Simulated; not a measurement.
CHO, charge +1, singlet, at a GFN2-xTB geometry (a state made from the parent by changing its charge); REVPBE/def2-TZVP run with an electronic-structure code.

The input:
Input:
```yaml
crystal:
  periodic: [false, false, false]
  atoms:
    - {symbol: C, position_ang: [-0.00000000, -0.00000000, -0.50846059]}
    - {symbol: O, position_ang: [0.00000000, 0.00000000, 0.58213056]}
    - {symbol: H, position_ang: [-0.00000000, -0.00000000, -1.60628100]}
basis:
  gaussian:
    orbitals: def2-TZVP
hamiltonian:
  xc: revpbe
total_charge: 1
```

Problem. Write the output that the program gives for this input, abridged.

Solution. 
```
Functional definition: revPBE
375 factors; their error is unknown
mean field evaluation 1: about -3077.9719 eV, gradient 9.0e1 eV
mean field evaluation 2: about -3006.3163 eV, gradient 1.9e2 eV
mean field evaluation 4: about -3090.0881 eV, gradient 1.2e1 eV
mean field evaluation 8: about -3090.3567 eV, gradient 3.1e-1 eV
mean field evaluation 16: about -3090.3568 eV, gradient 7.8e-6 eV
mean field -3090.35678906 eV, -113.5685172790 hartree, gradient 7.8e-6 eV, S^2 0.000000; 0 other end points of the search recorded, 0 dependent functions left out
reference -3090.35681421 eV, -113.5685182032 hartree; 7, 7 occupied and 61, 61 virtual orbitals, 375 factors
Total energy: -3090.35681421 eV, -113.5685182032 hartree
```
